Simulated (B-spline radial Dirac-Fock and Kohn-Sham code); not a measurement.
# Binding energies of Mt⁶³⁺ at several levels of theory

System: the Mt⁶³⁺ ion in the configuration 1s2 2s2 2p6 3s2 3p6 3d10 4s2 4p6 4d10 (predicted ground configuration).

The density-functional columns are spherical, spin-unpolarised Dirac-Kohn-Sham results without Breit or QED terms: −ε is minus the orbital energy of the initial state and ΔSCF the difference of two total energies. The reference in the last column comes from Dirac-Fock energy differences between relaxed states, corrected for Breit and QED terms. All numbers are from a B-spline atomic structure program, in eV; a selection of levels is shown. For the 1s level of heavy atoms much of the gap between ΔSCF and the reference is the Breit and QED part, -1367.1 eV here; for other levels the error of the functional can be larger.

```
level    LDA −ε  LDA ΔSCF  Dirac-Fock
   1s  181234.4  182326.8    180929.2
   2s   39180.2   39427.2     39386.4
2p1/2   38238.6   38561.6     38321.4
2p3/2   28949.3   29176.0     29144.3
   3s   12967.6   13063.8     13126.1
3p1/2   12517.5   12621.4     12637.9
3p3/2   10246.3   10332.7     10372.5
3d3/2    9549.9    9650.7      9647.6
3d5/2    9145.8    9241.6      9248.7
   4s    5827.9    5878.0      5911.5
4p1/2    5617.9    5669.1      5682.1
4p3/2    4873.1    4918.1      4941.7
4d3/2    4554.9    4602.0      4595.5
4d5/2    4420.9    4466.5      4463.8
```

For the outermost level NIST gives 4464 ± 19 eV (theoretical); the differences from it are LDA −ε -43.11, LDA ΔSCF +2.52, Dirac-Fock -0.21 eV.

Values without a named source are computed, but for edge energies of neutral atoms, which are taken from tables.
